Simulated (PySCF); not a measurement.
Species: In(CO)F3, CF₃InO.
Structure used (PBE0-D3(BJ)/def2-SVP), in Å, numbered top down from 1:
```
atom  x, y, z in Å
In1    0.090   -0.078   -0.973
C2    -0.116    0.090    1.556
O3    -0.227    0.153    2.668
F4     2.032    0.024   -0.964
F5    -0.949    1.536   -1.285
F6    -0.767   -1.821   -1.071
```

Computed, not measured: PBE0-D3(BJ)/def2-SVP geometry optimisation, gas phase, def2 core potentials past Kr (PySCF).

Masses are those of the commonest isotopes; rigid-rotor values at the optimised geometry. 

(1) What are A, B and C (MHz)?

(2) Classify the top.

(3) Where do the R-branch lines fall?

(4) Estimate the classical rotational partition function at 10 K, 25 K and 500 K.

## Answers

(1) Ia = 214.55, Ib = 366.75, Ic = 367.90 u·Å²; 505379 MHz·u·Å²/I gives A = 2356, B = 1378, C = 1374 MHz.

(2) A prolate symmetric top, as the point group C3v requires two equal moments; the computed ones differ by 0.31 % because the geometry is symmetric only within the optimiser's tolerance. Ray's parameter κ = (2B − A − C)/(A − C) = -0.991; −1 is the prolate and +1 the oblate limit.

(3) The dipole of 2.95 D lies along the symmetry axis, so ΔK = 0 and J+1 ← J falls at 2B(J+1) for every K: 2.75 GHz, 5.50 GHz, 8.26 GHz, 11.01 GHz, 13.76 GHz for J = 0 to 4.

(4) Point group C3v, symmetry number σ = 3; q = (√π/σ)·√((kT/h)³/(ABC)), k/h = 20836.6 MHz/K: 842 at 10 K, 3330 at 25 K, 298000 at 500 K.

No PBE0-D3(BJ)/def2-SVP frequencies stand behind this structure, so it isn't proved a minimum. Zero-point vibration and centrifugal distortion are left out.

Time and hardware: the PBE0-D3(BJ)/def2-SVP geometry optimisation behind this (6 atoms in its input) took 1.7 min on one thread of Intel Xeon Platinum 8259CL, with a peak memory of 0.39 GiB. The host was shared with other jobs, which can slow a run.
